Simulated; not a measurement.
Reactions of `[OH][GeH]([SiH3])[SiH3]`.

Isolated molecules relaxed with PBE0-D4/def2-TZVP; ΔE leaves out vibrations. CCSD(T)/CBS adds triple-zeta CCSD(T) − MP2 to the extrapolated MP2 energy (def2 sets, frozen cores). This one scheme is used for every species. DFT in def2-TZVPP. B3LYP here is the variant with VWN-RPA as its local correlation; programs differ in this. def2 core potentials past Kr. For Ge, In outer-core shells are correlated without core-valence functions, which leaves a few kJ/mol of doubt a bond. Scalar relativity is left out up to krypton. Each species was taken in one conformer, which may not be the lowest.

```csv
reaction,PBE-D4 (kJ/mol),r2SCAN-D4 (kJ/mol),B3LYP-D4 (kJ/mol)
`[OH][GeH]([SiH3])[SiH3]` + H₂O → `[OH][GeH]([OH])[SiH3]` + SiH₄,-11,-22,-22
`[OH][GeH]([SiH3])[SiH3]` + `[CH3][In]([NH2])[OH]` → `[CH3][In]([NH2])[O][SiH3]` + `[OH][GeH2][SiH3]`,-69,-89,-91
`[OH][GeH]([SiH3])[SiH3]` + `BC(F)[SiH3]` → `FC([SiH3])B[SiH3]` + `[OH][GeH2][SiH3]`,25,27,34
`[OH][GeH]([SiH3])[SiH3]` + `CO[SiH](O)O` → `CO[SiH](O)O[SiH3]` + `[OH][GeH2][SiH3]`,-62,-80,-85
`[OH][GeH]([SiH3])[SiH3]` + `O[SiH](F)[SiH2]S` → `O[SiH](F)[SiH2][SiH3]` + `[OH][GeH]([SiH3])[SH]`,3,3,5
`[OH][GeH]([SiH3])[SiH3]` + `[SH][AlH][SH]` → `[SiH3][S][AlH][SH]` + `[OH][GeH2][SiH3]`,-35,-42,-39
`[OH][GeH]([SiH3])[SiH3]` + `OCS` → `OCS[SiH3]` + `[OH][GeH2][SiH3]`,-39,-45,-41
`[OH][GeH]([SiH3])[SiH3]` + `C[SiH](O)O` → `C[SiH](O)O[SiH3]` + `[OH][GeH2][SiH3]`,-63,-81,-86
```

(1) Give the CCSD(T)/CBS values in the same order. (An estimate is asked.)

Largest T1 diagnostic: 0.015, for `[CH3][In]([NH2])[OH]`.

## Answers

(1) The calculation gave: -19, -93, 32, -84, 5, -43, -42, -85 kJ/mol.

Wall times of runs on species here (3 to 14 atoms): PBE-D4/def2-TZVPP single point (20 runs), 0.25 to 4.1 s each on 2 to 4 threads, plus one NVIDIA H100 GPU for 3 of the runs; PBE0-D4/def2-TZVP vibrational analysis (15 runs), 0.8 s to 3.4 min each on 2 to 4 threads, plus one NVIDIA H100 GPU for one of the runs. They ran on various AMD EPYC, Arm Neoverse and Intel Xeon processors (where recorded). Some hosts and some GPUs were shared, so the times are rough. The program was a development build.
